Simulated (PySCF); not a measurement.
Geometry:
```
atom   x (Å)   y (Å)   z (Å)
 Cu1  -0.011   0.007  -0.740
  C2   0.005  -0.003   1.045
  O3   0.022  -0.012   2.175
  F4  -0.017   0.009  -2.480
```

Geometry: PBE0-D3(BJ)/def2-SVP; GIAO shifts from PySCF 2.14, gas phase, non-relativistic, averaged over equivalent atoms.

At PBE0/pcSseg-1 (pcSseg-2 on Cu) (124 basis functions, 9.5 s wall time on 1 thread of an Arm Neoverse V1, shared host):
```
atoms  δ (ppm)
   C2    176.9
   O3    374.1
   F4   -215.4
```

Shifts are taken against calculated references (same method and geometry level): TMS for 13C (σref 184.41); 17O (σref 334.56) vs H2O; CFCl3 for 19F (σref 177.25).

**Question.** Estimate the result of repeating the calculation with B3LYP/pcSseg-1 (pcSseg-2 on Cu).

**Answer.** 
```tsv
atoms	δ at B3LYP/pcSseg-1 (pcSseg-2 on Cu)	change
C2	175.1	-1.8
O3	373.9	-0.2
F4	-206.1	+9.3
```

Chemical shifts δ = σref − σ; 13C (σref 179.24) vs TMS; 17O (σref 334.04) vs H2O; CFCl3 for 19F (σref 171.94), all at this level.

The largest change is at F4 (fluorine bonded to Cu). Cost: 124 basis functions, 6.9 s wall time on 1 thread of an Arm Neoverse V1, shared host.

Unscaled 19F shifts against computed CFCl3 carry errors that often reach 10 to 50 ppm. Unscaled 17O shifts of doubly bonded oxygen tend to come out too high, by tens of ppm or more. Experimental scales use liquid or dissolved standards, which lie at an offset from isolated H2O (liquid H2O: subtract about 36 ppm).
